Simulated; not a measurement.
Consider the homolysis of the S–Si bond: `F[SiH2]S[SiH](F)F` → `F[SiH2][S]`• + `F[SiH]F`•.

Program: an electronic-structure code. Geometries: PBE0-D4/def2-TZVP. ΔE: electronic, gas phase. CCSD(T)/CBS is the MP2 limit (def2-TZVPP, def2-QZVPP) plus CCSD(T) − MP2 in def2-TZVPP, frozen cores. This one scheme is used for every species. DFT in def2-TZVPP. No spin–orbit coupling; open shells (•) take unrestricted orbitals. Each species was taken in one conformer, which may not be the lowest.

| level | ΔE (kJ/mol) |
| --- | --- |
| PBE-D4 | 391.1 |
| B97M-V | 406.0 |
| r2SCANh-D4 | 390.4 |
| r2SCAN0-D4 | 390.6 |
| r2SCAN0 | 386.8 |
| CCSD/def2-SVP | 375.8 |
| SCS-MP2/def2-QZVPP | 415.6 |
| MP2/CBS(def2) | 431.0 |

Question: What does CCSD(T)/CBS give? (An estimate is asked.)

Answer: The calculation gave: +413.7 kJ/mol. The listed levels differ from it by -22.6, -7.7, -23.3, -23.1, -26.9, -37.9, 1.9, 17.3 kJ/mol.

Question: What do rigid-rotor, harmonic-oscillator terms from PBE0-D4/def2-TZVP frequencies (298.15 K, 1 bar) make of the CCSD(T)/CBS value? (Best estimate.)

Answer: Computed: ΔZPE = -11.9 kJ/mol, ΔH = +402.9 kJ/mol, ΔS = 171 J/(mol·K), ΔG = +351.7 kJ/mol. Open shells count their whole term as degenerate. Modes under 50 cm⁻¹ make the entropy rough.

Largest T1 diagnostic among the species: 0.014.

The D4 term adds +19.9 kJ/mol with B3LYP and +10.7 kJ/mol with PBE0; it sums over pairs of atoms, weighted by their polarisabilities, and B3LYP, whose exchange is more repulsive, gets the larger term. From BLYP to BHLYP (50 % exact exchange), in def2-TZVPP and without D4, ΔE moves by +22.3 kJ/mol. At CCSD(T), def2-SVP lies −31.4 kJ/mol from the extrapolated value and def2-TZVPP −14.8 kJ/mol: correlation converges slowly with the basis, and small sets miss more of it in the bonded molecule than in its fragments.

B3LYP here is the variant with VWN-RPA as its local correlation; programs differ in this.

Wall times of runs on species here (4 to 9 atoms): CCSD(T)/def2-SVP single point (3 runs), 1.9 to 6.5 s each; PBE0-D4/def2-TZVPP single point (3 runs), 1.5 to 6.5 s each; r2SCANh-D4/def2-TZVPP single point (3 runs), 2.3 to 13 s each; B97M-V/def2-TZVPP single point (3 runs), 5.6 to 13 s each; PBE0-D4/def2-TZVP relaxation (3 runs), 11 to 59 s each; PBE0-D4/def2-TZVP vibrational analysis (3 runs), 18 s to 2.4 min each. They ran on 2 to 4 threads of AMD EPYC 7R13 (where recorded). Some hosts were shared with other jobs. The program was a development build.
